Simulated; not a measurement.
Consider the substitution at a C–C bond: `CC#CC[SiH3]` + `O[SiH2]F` → `F[SiH2]OC[SiH3]` + `C#CC`.

Computed with an electronic-structure code on PBE0-D4/def2-TZVP structures; ΔE is electronic, products minus reactants. CCSD(T)/CBS is the MP2 limit (def2-TZVPP, def2-QZVPP) plus CCSD(T) − MP2 in def2-TZVPP, frozen cores. This one scheme is used for every species. Functionals use def2-TZVPP. One conformer a species, not always the lowest.

CCSD(T)/CBS gives +88.3 kJ/mol.

(1) Another level gave +97.2 kJ/mol. Which?
A. HF/def2-TZVPP
B. MP2/def2-TZVPP
C. CCSD(T)/def2-TZVPP
D. PBE/def2-TZVPP

Largest T1 diagnostic among the species: 0.012.

Results:

(1) B. MP2/def2-TZVPP 97.2, CCSD(T)/def2-TZVPP 86.7, PBE 91.5, HF/def2-TZVPP 80.9 kJ/mol.

In def2-TZVPP, CCSD(T) changes the Hartree–Fock value by +5.8 kJ/mol (the triples alone add +0.5 kJ/mol) and MP2 changes it by +16.3 kJ/mol.

CCSD(T)/CBS has its own doubt, a few kJ/mol and more with outer-core shells, so smaller differences from it don't rank the levels.

Wall times of runs on species here (6 to 13 atoms): PBE0-D4/def2-TZVPP single point (4 runs), 0.75 to 3.8 s each; CCSD(T)/def2-TZVPP single point (4 runs), 7 s to 4.2 min each. They ran on 2 to 4 threads of Arm Neoverse V1 (where recorded). Some hosts were shared, and the program was a development build.
